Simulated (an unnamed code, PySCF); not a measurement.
H6ClInO2Si2, singlet, geometry from GFN2-xTB (such geometries of metal compounds can be far from the true shape) (all electrons, no relativity), with bond 11-9 at 1.4 times its length. Base run: CASSCF(6,5)/STO-3G (PySCF).

The PySCF input:
```python
from pyscf import gto, scf, mcscf
import numpy

mol = gto.M(
    atom='''
In   -0.14809668    0.18511946    0.32269948
Cl   -0.33936627    0.19946552    2.59639442
O     0.80863953   -1.20293193   -0.67488859
Si    1.66678536   -2.51938287   -0.29126496
H     2.84335424   -2.15447291    0.51142149
H     2.01693134   -3.00192262   -1.62780618
H     0.84309093   -3.47544323    0.46299222
O    -0.92945398    1.55322213   -0.84055051
Si   -0.88235888    1.67157730   -2.46080700
H     0.49956613    1.81296468   -2.94770418
H    -1.97313706    3.40238162   -2.64918764
H    -1.53094743    0.51619750   -3.10199777
''',
    basis='sto-3g',
    verbose=4,
)

mf = scf.RHF(mol)
mf.kernel()
mc = mcscf.CASSCF(mf, 5, 6)
mc.fix_spin_(ss=0.0)
mc.kernel()
occ = numpy.linalg.eigvalsh(mc.fcisolver.make_rdm1(mc.ci, mc.ncas, mc.nelecas))[::-1]
ss = mc.fcisolver.spin_square(mc.ci, mc.ncas, mc.nelecas)[0]
print('natural occupations', occ.round(4), ' <S^2>', round(ss, 4))
```

Programs used: unnamed code, PySCF; a row that names a program was run with it.

Variants of this job, named by their change:

```json
[
 {"change": "base", "ΔE vs base (mEh)": "0.000", "natural occupations": "2.00 1.98 1.97 0.03 0.02", "<S^2> of the state": "0.00", "outcome": "converged"},
 {"change": "active space = 2 electrons, 4 orbitals", "ΔE vs base (mEh)": "-2.683", "natural occupations": "1.88 0.12 0.00 0.00", "<S^2> of the state": "0.00", "outcome": "converged"},
 {"change": "state_average = 2 states", "ΔE vs base (mEh)": "(withheld)", "natural occupations": "-", "<S^2> of the state": "-", "outcome": "converged"},
 {"change": "correction = SC-NEVPT2", "ΔE vs base (mEh)": "-178.7", "natural occupations": "2.00 1.98 1.97 0.03 0.02", "<S^2> of the state": "0.00", "outcome": "converged"},
 {"change": "fix_spin_ = off", "ΔE vs base (mEh)": "0.000", "natural occupations": "2.00 1.98 1.97 0.03 0.02", "<S^2> of the state": "0.00", "outcome": "converged"},
 {"change": "code = unnamed", "ΔE vs base (mEh)": "-18.135", "natural occupations": "-", "<S^2> of the state": "-", "outcome": "converged"},
 {"change": "active space = 6 electrons, 6 orbitals", "ΔE vs base (mEh)": "-40.937", "natural occupations": "1.98 1.97 1.88 0.12 0.03 0.02", "<S^2> of the state": "0.00", "outcome": "converged"},
 {"change": "solver = newton", "ΔE vs base (mEh)": "0.000", "natural occupations": "2.00 1.98 1.97 0.03 0.02", "<S^2> of the state": "0.00", "outcome": "converged"},
 {"change": "active space = 8 electrons, 6 orbitals", "ΔE vs base (mEh)": "(withheld)", "natural occupations": "(withheld)", "<S^2> of the state": "0.00", "outcome": "converged"},
 {"change": "start = MP2 natural orbitals", "ΔE vs base (mEh)": "-", "natural occupations": "-", "<S^2> of the state": "-", "outcome": "not converged"},
 {"change": "orbitals = fixed (CASCI)", "ΔE vs base (mEh)": "(withheld)", "natural occupations": "(withheld)", "<S^2> of the state": "0.00", "outcome": "converged"}
]
```

Task: Some entries are withheld; supply them.

Result: 
- state_average = 2 states, ΔE vs base (mEh): 20.274
- active space = 8 electrons, 6 orbitals, ΔE vs base (mEh): 7.805
- active space = 8 electrons, 6 orbitals, natural occupations: 2.00 2.00 1.98 1.96 0.04 0.02
- orbitals = fixed (CASCI), ΔE vs base (mEh): 36.329
- orbitals = fixed (CASCI), natural occupations: 2.00 2.00 2.00 0.00 0.00

Active orbitals are taken around the Fermi level unless the row says otherwise; CASSCF can end in different local minima, and two programs can end on different orbitals. Here the base run is itself a local minimum: it lacks the 1.88/0.12 pair of the stretched Si–H bond, and the unnamed code ends 18.135 mEh lower with the same size of active space. The (8,6) run ended in a still higher local minimum: at its best solution it could not lie above the (6,5) energy, so its positive ΔE is not an effect of enlarging the space. State-averaged rows give the lowest state.
